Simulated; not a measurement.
Born–Oppenheimer molecular dynamics of a periodic cell of 29 atoms, Th27HF (surface Th(111), adsorbate HF, incident energy 0.2 eV, 0° from the normal). It starts from an unrelaxed structure (largest force component 0.76 eV/Å).

The calculation used DFT PBE-D3(BJ), scalar-relativistic, plane waves, PAW. Settings: accuracy low, cutoff 420 eV, k mesh 1x1x1, fermi-dirac smearing 0.1 eV, no spin polarisation.

```
ensemble            : NVE (velocity Verlet)
time step           : 0.75 fs
steps asked         : 360
starting velocities : zero, but for any typed in the input
atoms held          : 1 to 9
seed                : 665026
```

Frames 1.5 fs apart, positions in Å.

Velocities at 30.0 fs (Å/ps):

```
Th 0.00 0.00 0.00
Th 0.00 0.00 0.00
Th 0.00 0.00 0.00
Th 0.00 0.00 0.00
Th 0.00 0.00 0.00
Th 0.00 0.00 0.00
Th 0.00 0.00 0.00
Th 0.00 0.00 0.00
Th 0.00 0.00 0.00
Th 0.00 0.00 0.03
Th 0.00 0.00 0.03
Th 0.00 0.00 0.03
Th 0.00 0.00 0.03
Th 0.00 0.00 0.02
Th 0.00 0.00 0.02
Th 0.00 0.00 0.03
Th 0.00 0.00 0.02
Th 0.00 0.00 0.03
Th 0.00 0.00 0.92
Th 0.00 0.00 0.91
Th 0.00 0.00 0.93
Th 0.00 0.00 0.91
Th 0.00 0.00 0.91
Th 0.00 0.00 0.92
Th 0.00 0.00 0.91
Th 0.00 0.00 0.91
Th 0.00 0.00 0.91
F -0.16 -0.01 -14.19
H 3.14 0.25 -14.45
```

```xyz
29
Lattice="10.7763 0.0000 0.0000 5.3882 9.3326 0.0000 0.0000 0.0000 19.8659" Properties=species:S:1:pos:R:3 time_fs=30.0 energy_less_start_eV=-0.100 T=116
Th 1.796 1.037 1.000
Th 5.388 1.037 1.000
Th 8.980 1.037 1.000
Th 3.592 4.148 1.000
Th 7.184 4.148 1.000
Th 10.776 4.148 1.000
Th 5.388 7.259 1.000
Th 8.980 7.259 1.000
Th 12.572 7.259 1.000
Th 0.000 2.074 3.933
Th 3.592 2.074 3.933
Th 7.184 2.074 3.933
Th 1.796 5.185 3.933
Th 5.388 5.185 3.933
Th 8.980 5.185 3.933
Th 3.592 8.296 3.933
Th 7.184 8.296 3.933
Th 10.776 8.296 3.933
Th 0.000 0.000 6.880
Th 3.592 0.000 6.880
Th 7.184 0.000 6.880
Th 1.796 3.111 6.880
Th 5.388 3.111 6.880
Th 8.980 3.111 6.880
Th 3.592 6.222 6.880
Th 7.184 6.222 6.880
Th 10.776 6.222 6.880
F 9.135 0.997 12.019
H 9.980 1.059 12.394
29
Lattice="10.7763 0.0000 0.0000 5.3882 9.3326 0.0000 0.0000 0.0000 19.8659" Properties=species:S:1:pos:R:3 time_fs=31.5 energy_less_start_eV=-0.110 T=120
Th 1.796 1.037 1.000
Th 5.388 1.037 1.000
Th 8.980 1.037 1.000
Th 3.592 4.148 1.000
Th 7.184 4.148 1.000
Th 10.776 4.148 1.000
Th 5.388 7.259 1.000
Th 8.980 7.259 1.000
Th 12.572 7.259 1.000
Th 0.000 2.074 3.933
Th 3.592 2.074 3.933
Th 7.184 2.074 3.933
Th 1.796 5.185 3.933
Th 5.388 5.185 3.933
Th 8.980 5.185 3.933
Th 3.592 8.296 3.933
Th 7.184 8.296 3.933
Th 10.776 8.296 3.933
Th 0.000 0.000 6.881
Th 3.592 0.000 6.881
Th 7.184 0.000 6.881
Th 1.796 3.111 6.881
Th 5.388 3.111 6.881
Th 8.980 3.111 6.881
Th 3.592 6.222 6.881
Th 7.184 6.222 6.881
Th 10.776 6.222 6.881
F 9.135 0.997 11.997
H 9.987 1.060 12.373
29
Lattice="10.7763 0.0000 0.0000 5.3882 9.3326 0.0000 0.0000 0.0000 19.8659" Properties=species:S:1:pos:R:3 time_fs=33.0 energy_less_start_eV=-0.118 T=123
Th 1.796 1.037 1.000
Th 5.388 1.037 1.000
Th 8.980 1.037 1.000
Th 3.592 4.148 1.000
Th 7.184 4.148 1.000
Th 10.776 4.148 1.000
Th 5.388 7.259 1.000
Th 8.980 7.259 1.000
Th 12.572 7.259 1.000
Th 0.000 2.074 3.933
Th 3.592 2.074 3.933
Th 7.184 2.074 3.933
Th 1.796 5.185 3.933
Th 5.388 5.185 3.933
Th 8.980 5.185 3.933
Th 3.592 8.296 3.933
Th 7.184 8.296 3.933
Th 10.776 8.296 3.933
Th 0.000 0.000 6.883
Th 3.592 0.000 6.883
Th 7.184 0.000 6.883
Th 1.796 3.111 6.883
Th 5.388 3.111 6.883
Th 8.980 3.111 6.883
Th 3.592 6.222 6.883
Th 7.184 6.222 6.883
Th 10.776 6.222 6.883
F 9.135 0.997 11.976
H 9.993 1.060 12.352
29
Lattice="10.7763 0.0000 0.0000 5.3882 9.3326 0.0000 0.0000 0.0000 19.8659" Properties=species:S:1:pos:R:3 time_fs=34.5 energy_less_start_eV=-0.129 T=127
Th 1.796 1.037 1.000
Th 5.388 1.037 1.000
Th 8.980 1.037 1.000
Th 3.592 4.148 1.000
Th 7.184 4.148 1.000
Th 10.776 4.148 1.000
Th 5.388 7.259 1.000
Th 8.980 7.259 1.000
Th 12.572 7.259 1.000
Th 0.000 2.074 3.933
Th 3.592 2.074 3.933
Th 7.184 2.074 3.933
Th 1.796 5.185 3.933
Th 5.388 5.185 3.933
Th 8.980 5.185 3.933
Th 3.592 8.296 3.933
Th 7.184 8.296 3.933
Th 10.776 8.296 3.933
Th 0.000 0.000 6.884
Th 3.592 0.000 6.884
Th 7.184 0.000 6.884
Th 1.796 3.111 6.884
Th 5.388 3.111 6.884
Th 8.980 3.111 6.884
Th 3.592 6.222 6.884
Th 7.184 6.222 6.884
Th 10.776 6.222 6.884
F 9.135 0.997 11.955
H 9.992 1.060 12.327
29
Lattice="10.7763 0.0000 0.0000 5.3882 9.3326 0.0000 0.0000 0.0000 19.8659" Properties=species:S:1:pos:R:3 time_fs=36.0 energy_less_start_eV=-0.140 T=131
Th 1.796 1.037 1.000
Th 5.388 1.037 1.000
Th 8.980 1.037 1.000
Th 3.592 4.148 1.000
Th 7.184 4.148 1.000
Th 10.776 4.148 1.000
Th 5.388 7.259 1.000
Th 8.980 7.259 1.000
Th 12.572 7.259 1.000
Th 0.000 2.074 3.933
Th 3.592 2.074 3.933
Th 7.184 2.074 3.933
Th 1.796 5.185 3.933
Th 5.388 5.185 3.933
Th 8.980 5.185 3.933
Th 3.592 8.296 3.933
Th 7.184 8.296 3.933
Th 10.776 8.296 3.933
Th 0.000 0.000 6.886
Th 3.592 0.000 6.886
Th 7.184 0.000 6.886
Th 1.796 3.111 6.886
Th 5.388 3.111 6.886
Th 8.980 3.111 6.886
Th 3.592 6.222 6.886
Th 7.184 6.222 6.886
Th 10.776 6.222 6.886
F 9.135 0.997 11.934
H 9.987 1.060 12.300
29
Lattice="10.7763 0.0000 0.0000 5.3882 9.3326 0.0000 0.0000 0.0000 19.8659" Properties=species:S:1:pos:R:3 time_fs=37.5 energy_less_start_eV=-0.149 T=135
Th 1.796 1.037 1.000
Th 5.388 1.037 1.000
Th 8.980 1.037 1.000
Th 3.592 4.148 1.000
Th 7.184 4.148 1.000
Th 10.776 4.148 1.000
Th 5.388 7.259 1.000
Th 8.980 7.259 1.000
Th 12.572 7.259 1.000
Th 0.000 2.074 3.933
Th 3.592 2.074 3.933
Th 7.184 2.074 3.933
Th 1.796 5.185 3.933
Th 5.388 5.185 3.933
Th 8.980 5.185 3.933
Th 3.592 8.296 3.933
Th 7.184 8.296 3.933
Th 10.776 8.296 3.933
Th 0.000 0.000 6.888
Th 3.592 0.000 6.887
Th 7.184 0.000 6.888
Th 1.796 3.111 6.887
Th 5.388 3.111 6.887
Th 8.980 3.111 6.888
Th 3.592 6.222 6.887
Th 7.184 6.222 6.887
Th 10.776 6.222 6.887
F 9.135 0.997 11.912
H 9.984 1.060 12.274
29
Lattice="10.7763 0.0000 0.0000 5.3882 9.3326 0.0000 0.0000 0.0000 19.8659" Properties=species:S:1:pos:R:3 time_fs=39.0 energy_less_start_eV=-0.161 T=140
Th 1.796 1.037 1.000
Th 5.388 1.037 1.000
Th 8.980 1.037 1.000
Th 3.592 4.148 1.000
Th 7.184 4.148 1.000
Th 10.776 4.148 1.000
Th 5.388 7.259 1.000
Th 8.980 7.259 1.000
Th 12.572 7.259 1.000
Th 0.000 2.074 3.933
Th 3.592 2.074 3.933
Th 7.184 2.074 3.934
Th 1.796 5.185 3.933
Th 5.388 5.185 3.933
Th 8.980 5.185 3.933
Th 3.592 8.296 3.934
Th 7.184 8.296 3.933
Th 10.776 8.296 3.933
Th 0.000 0.000 6.889
Th 3.592 0.000 6.889
Th 7.184 0.000 6.889
Th 1.796 3.111 6.889
Th 5.388 3.111 6.889
Th 8.980 3.111 6.889
Th 3.592 6.222 6.889
Th 7.184 6.222 6.889
Th 10.776 6.222 6.889
F 9.135 0.997 11.891
H 9.989 1.060 12.252
```

Of the whole run (270 fs, mean temperature of the second half 841 K): The conserved energy stayed within 0.72 meV per atom of its start (net change -0.28 meV per atom), so the integration is sound. A run of 0.27 ps of so small a system gives no equilibrium averages. Limits of this set-up: coarse k mesh, slab without dipole correction, low accuracy level.

Run time: 57 min on 4 threads of Arm Neoverse V1 (shared host), peak memory 2.1 GiB.
